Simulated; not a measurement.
`[CH3][Al]([Cl])[BH]O` + `N[SiH3]` → `OBN[SiH3]` + `[CH3][AlH][Cl]`  (cleavage of the B–Al bond)

Gas-phase electronic energies from the program, PBE0-D4/def2-TZVP geometries. CCSD(T)/CBS adds triple-zeta CCSD(T) − MP2 to the extrapolated MP2 energy (def2 sets, frozen cores). This one scheme is used for every species. DFT in def2-TZVPP. B3LYP here is the variant with VWN-RPA as its local correlation; programs differ in this. One conformer a species, not always the lowest.

```csv
level,ΔE (kJ/mol)
B3LYP,-154.8
SCS-MP2/def2-TZVPP,-161.2
CCSD/def2-TZVPP,-157.4
SCS-MP2/def2-QZVPP,-160.8
```

What does CCSD(T)/CBS give? (Best estimate.)

The program gave: -155.7 kJ/mol. The listed levels differ from it by 0.9, -5.5, -1.7, -5.1 kJ/mol.

Largest T1 diagnostic among the species: 0.012.

In def2-TZVPP, CCSD(T) changes the Hartree–Fock value by +10.4 kJ/mol (the triples alone add +0.9 kJ/mol) and MP2 changes it by +3.6 kJ/mol. From PBE to PBE0 (25 % exact exchange), in def2-TZVPP and without D4, ΔE moves by −5.8 kJ/mol.

CCSD(T)/CBS has its own doubt, a few kJ/mol and more with outer-core shells, so smaller differences from it don't rank the levels.

Wall-clock times of runs on species here (7 to 10 atoms): PBE0-D4/def2-TZVPP single point (4 runs), 0.6 to 2.7 s each; PBE0-D4/def2-TZVP vibrational analysis (3 runs), 15 to 93 s each. They ran on 2 to 4 threads of various Arm Neoverse and Intel Xeon processors (where recorded). Some hosts were shared, so the times are rough. The program was a development build.
